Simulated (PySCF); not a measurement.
Compound: C3H8BNO.
SMILES: `O(BN)C1CC1`

Jobs on this species (14 atoms, 46 electrons) with PySCF (density fitting). Hardware of each: an Arm Neoverse V1 with one thread, no GPU, on a shared host. Times come from a shared host and carry two figures at best. Peak memory is the resident size of the whole Python process, interpreter and libraries included.

```json
{"level and settings": "PBE0-D3(BJ)/def2-SVP, grid level 1", "work": "geometry optimisation from a GFN2-xTB start shaken at random", "basis functions": "124", "SCF cycles": "?", "wall time": "?", "peak memory": "?"}
{"level and settings": "delta-SCF UKS PBE, pcX-2 on the ionised atom, pcseg-1 elsewhere, spin-free X2C", "work": "ΔSCF core ionisation, 5 holes", "basis functions": "155", "SCF cycles": "84", "wall time": "28 s", "peak memory": "0.53 GiB"}
{"level and settings": "delta-SCF UKS PBE0, pcX-2 on the ionised atom, pcseg-1 elsewhere, spin-free X2C", "work": "ΔSCF core ionisation, 5 holes", "basis functions": "155", "SCF cycles": "76", "wall time": "48 s", "peak memory": "0.60 GiB"}
{"level and settings": "delta-SCF UKS SCAN, pcX-2 on the ionised atom, pcseg-1 elsewhere, non-relativistic", "work": "ΔSCF core ionisation, 5 holes", "basis functions": "155", "SCF cycles": "86", "wall time": "45 s", "peak memory": "0.54 GiB"}
{"level and settings": "delta-SCF UKS SCAN, def2-TZVP on the ionised atom, pcseg-1 elsewhere, spin-free X2C", "work": "ΔSCF core ionisation, 5 holes", "basis functions": "141", "SCF cycles": "85", "wall time": "43 s", "peak memory": "0.46 GiB"}
{"level and settings": "delta-SCF UKS SCAN, pcX-2 on the ionised atom, pcseg-1 elsewhere, spin-free X2C", "work": "ΔSCF core ionisation, 5 holes", "basis functions": "155", "SCF cycles": "86", "wall time": "46 s", "peak memory": "0.53 GiB"}
{"level and settings": "delta-SCF UKS B3LYP, pcX-2 on the ionised atom, pcseg-1 elsewhere, spin-free X2C", "work": "ΔSCF core ionisation, 5 holes", "basis functions": "155", "SCF cycles": "78", "wall time": "50 s", "peak memory": "0.60 GiB"}
{"level and settings": "delta-SCF UKS SCAN, pcX-1 on the ionised atom, pcseg-1 elsewhere, spin-free X2C", "work": "ΔSCF core ionisation, 5 holes", "basis functions": "134", "SCF cycles": "84", "wall time": "38 s", "peak memory": "0.44 GiB"}
{"level and settings": "delta-SCF UKS HF, pcX-2 on the ionised atom, pcseg-1 elsewhere, spin-free X2C", "work": "ΔSCF core ionisation, 5 holes", "basis functions": "155", "SCF cycles": "74", "wall time": "28 s", "peak memory": "0.55 GiB"}
```

Q: Fill in the missing figures.

A: 
- PBE0-D3(BJ)/def2-SVP, grid level 1; geometry optimisation from a GFN2-xTB start shaken at random: 38 s, 0.48 GiB, 42 SCF cycles

Q: What do all jobs in the table cost together?

A: About 6.1 min; the longest takes about 14 % of that, and about 1.8 times as long as the shortest.
